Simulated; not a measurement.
Consider the formal exchange of groups at the Si–F bond: `N[Si@H](F)[Si@@H](N)F` + CH₄ → `C[Si@H](N)[Si@@H](N)F` + H–F.

Program: an electronic-structure code. Geometries: PBE0-D4/def2-TZVP. ΔE: electronic, gas phase. CBS: MP2 limit from def2 TZ/QZ plus the TZ coupled-cluster correction, frozen cores. This one scheme is used for every species. DFT in def2-TZVPP. Each species was taken in one conformer, which may not be the lowest.

(1) Is it downhill or uphill in electronic energy at CCSD(T)/CBS, and by how much? (An estimate is asked.)

(2) What do these levels give: r2SCAN-D4, ωB97X-V, r2SCAN, CCSD(T)/def2-TZVPP, SCS-MP2/def2-QZVPP, CCSD/CBS(def2)? (An estimate is asked.)

Largest T1 diagnostic among the species: 0.012.

## Answers

(1) Computed: Uphill: ΔE = +36.6 kcal/mol.

(2) Computed: r2SCAN-D4 38.3, ωB97X-V 37.9, r2SCAN 38.7, CCSD(T)/def2-TZVPP 36.6, SCS-MP2/def2-QZVPP 38.1, CCSD/CBS(def2) 37.3 kcal/mol.

In def2-TZVPP, CCSD(T) changes the Hartree–Fock value by −6.4 kcal/mol (the triples alone add −0.7 kcal/mol) and MP2 changes it by −6.5 kcal/mol. The D4 term adds −2.1 kcal/mol with B3LYP and −1.2 kcal/mol with PBE0; it sums over pairs of atoms, weighted by their polarisabilities, and B3LYP, whose exchange is more repulsive, gets the larger term.

B3LYP here is the variant with VWN-RPA as its local correlation; programs differ in this.

Wall times of runs on species here (2 to 15 atoms): PBE0-D4/def2-TZVPP single point (4 runs), 0.15 to 2.4 s each on 2 threads, plus one NVIDIA H100 GPU for 2 of the runs; PBE0-D4/def2-TZVP relaxation (4 runs), 0.76 to 71 s each on 2 threads, plus one NVIDIA H100 GPU for 2 of the runs. The processor was AMD EPYC 7R13 (where recorded). Some hosts and some GPUs were shared, so the times are rough. The program was a development build.
